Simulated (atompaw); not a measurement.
Building the PAW (atompaw) potential for Sc (Z = 21) (PBEsol, scalar-relativistic).

Input for atompaw 4.2.0.5:

```
Sc 21
GGA-PBESOL scalarrelativistic loggrid 1500 logderivrange -4 5 226
4 4 3 0 0 0
4 0 1.75
4 1 0.25
3 2 1
0 0 0
c
c
c
v
c
v
v
v
2
2.60 2.60 1.80 2.25
y
0.2
n
n
y
0.9
n
custom polynom2 7 10 vanderbiltortho sinc
bessel
2.60
2.60
1.80
2.55
2.60
1.45
PWSCFOUT
UPFDX 0.0125d0 UPFXMIN -7.d0 UPFZMESH 21.d0
END
```

Command:

```bash
atompaw < Sc.input > Sc.log
```

The program printed (summary file):

```
Completed calculations for Sc (AE)

 Exchange-correlation type: GGA, Perdew-Burke-Ernzerhof modified (PBEsol)

 Radial integration grid is logarithmic
 r0 =   3.8866614E-04 h =   8.1619889E-03   n =      1500 rmax =   8.0000000E+01

 Scalar relativistic calculation

 AEatom converged in  53 iterations
   nz     =  21.00
   delta  =       8.246335777340E-17

 All Electron Orbital energies:
  n  l      occupancy      energy
  1  0      2.0000000E+00 -3.2280150E+02
  2  0      2.0000000E+00 -3.4838060E+01
  3  0      2.0000000E+00 -4.0577908E+00
  4  0      1.7500000E+00 -3.2134760E-01
  2  1      6.0000000E+00 -2.8538184E+01
  3  1      6.0000000E+00 -2.4901177E+00
  4  1      2.5000000E-01 -1.1814784E-01
  3  2      1.0000000E+00 -2.6010067E-01

 Total energy
   Total                    :    -1526.24045963236813

 ---
 Completed calculations for Sc (SC)

 Exchange-correlation type: GGA, Perdew-Burke-Ernzerhof modified (PBEsol)

 Radial integration grid is logarithmic
 r0 =   3.8866614E-04 h =   8.1619889E-03   n =      1500 rmax =   8.0000000E+01

 Scalar relativistic calculation

 SCatom converged in   4 iterations
   nz     =  21.00
   delta  =       1.641502849932E-16

 Valence Electron Orbital energies:
  n  l      occupancy      energy
   4  0      1.7500000E+00 -3.2134760E-01
   3  1      6.0000000E+00 -2.4901177E+00
   4  1      2.5000000E-01 -1.1814784E-01
   3  2      1.0000000E+00 -2.6010067E-01

 Total energy
   Total                    :    -1526.24045963210415
   Valence                  :     -123.12521627907500

 PAW parameters:
       lmax =            2
         rc =    2.6169503297723899
        irc =         1081
   rc_shape =    2.6169503297723899
    rc_vloc =    1.8124041556091046
    rc_core =    2.2593345868373551
   Vloc: truncated form - Vps(r)=A.sin(qr)/r for r<rc
   Projector type: improved polynomial pseudization + Vanderbilt ortho.
   Sinc^2 compensation charge shape zeroed at rc

 Number of basis functions     6
 No.   n  nodes  l      Energy         Cp coeff         Occ
  1    4    3    0   -0.3213476E+00  0.5977724E+03  0.1750000E+01
  2  999    4    0    0.2000000E+00  0.1023716E+03  0.0000000E+00
  3    3    1    1   -0.2490118E+01 -0.8661827E+00  0.6000000E+01
  4    4    2    1   -0.1181478E+00  0.2329226E+02  0.2500000E+00
  5    3    0    2   -0.2601007E+00 -0.3101615E+01  0.1000000E+01
  6  999    1    2    0.9000000E+00 -0.3751084E+00  0.0000000E+00

 Eigenvalues of overlap operator (in the basis of projectors):
    1        6.68606817E-01
    2        8.85309535E-01
    3        1.91142600E+00
    4        6.66272956E+01
    5        4.23791178E+02
    6        1.99548025E+03

 Orbital leakage outside PAW augmentation regions
   orb  is_core?  %out_of_sphere
   1 0    T           0.00
   2 0    T           0.00
   3 0    T           0.30
   4 0    F          78.67
   2 1    T           0.00
   3 1    F           1.07
   4 1    F          92.24
   3 2    F          19.60

 Summary of PAW energies
   Total valence energy     :   -123.12526817344516
   Smooth energy            :      9.88476925984554
   One center               :   -133.01003743329071
   Smooth kinetic           :     15.06889010902763
   Vloc energy              :     -1.83022622055768
   Smooth exch-corr         :     -5.10911735090094
   One-center xc            :    -70.74775321707016
```

The run took about 17 s on one core of a shared server CPU.
